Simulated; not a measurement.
All-electron atom: Mt I in [Rn] 5f14 6d7 7s2 (a chosen configuration; the ground configuration is not known).

Calculated with a radial shooting solver on a logarithmic mesh with Libxc functionals: Dirac Kohn-Sham, PBE, spin-unpolarised, spherical densities, point nucleus; open shells fill j = l - 1/2 first.

Energy parts (eV):
| part | energy |
|---|---|
| total | -1199147.12 |
| kinetic | 1693739.62 |
| electron-nucleus | -3305855.62 |
| Hartree | 431126.37 |
| exchange-correlation | -18157.49 |

Orbitals (lengths in bohr, moments of r in powers of bohr; <r^-3> diverges for s and p1/2; r(90%) holds 90 % of the orbital's charge):
orbital,occ.,eigenvalue (eV),<r>,<r^-3>,r(90%)
1s1/2,2,-178935.5,0.01026,-,0.0195
2s1/2,2,-35874.96,0.04220,-,0.0681
2p1/2,2,-34716.53,0.03314,-,0.0578
2p3/2,4,-25379.09,0.04605,66660,0.0751
3s1/2,2,-9524.817,0.1116,-,0.166
3p1/2,2,-9011.347,0.1037,-,0.159
3p3/2,4,-6766.640,0.1268,17880,0.190
3d3/2,4,-6036.025,0.1082,3232,0.169
3d5/2,6,-5641.455,0.1145,2203,0.177
4s1/2,2,-2671.232,0.2399,-,0.344
4p1/2,2,-2431.691,0.2362,-,0.343
4p3/2,4,-1799.396,0.2786,5169,0.402
4d3/2,4,-1447.178,0.2704,909.3,0.399
4d5/2,6,-1342.704,0.2818,598.2,0.415
4f5/2,6,-879.6398,0.2616,161.1,0.399
4f7/2,8,-849.2713,0.2669,146.7,0.406
5s1/2,2,-668.2682,0.4778,-,0.673
5p1/2,2,-565.0769,0.4882,-,0.693
5p3/2,4,-388.5284,0.5732,1434,0.812
5d3/2,4,-244.0458,0.6110,225.0,0.882
5d5/2,6,-218.8223,0.6373,144.7,0.920
6s1/2,2,-111.6179,0.9990,-,1.41
6p1/2,2,-76.7907,1.081,-,1.54
5f5/2,6,-51.3417,0.7684,27.06,1.17
5f7/2,8,-46.4367,0.7881,24.09,1.20
6p3/2,4,-43.2495,1.331,251.0,1.91
7s1/2,2,-8.0921,2.694,-,3.97
6d3/2,4,-6.9958,1.901,20.68,2.94
6d5/2,3,-4.8286,2.093,11.76,3.28

The highest occupied level is 6d5/2 at -4.829 eV. Summed over all electrons, <r^2> = 82.00 bohr^2, which gives a Langevin (diamagnetic) susceptibility term of -64.9 x 10^-6 cm^3/mol. The density falls to 0.001 e/bohr^3 at r = 4.54 bohr.

Cost: the calculation behind this took 0.18 s of wall time on one thread (processor not recorded).
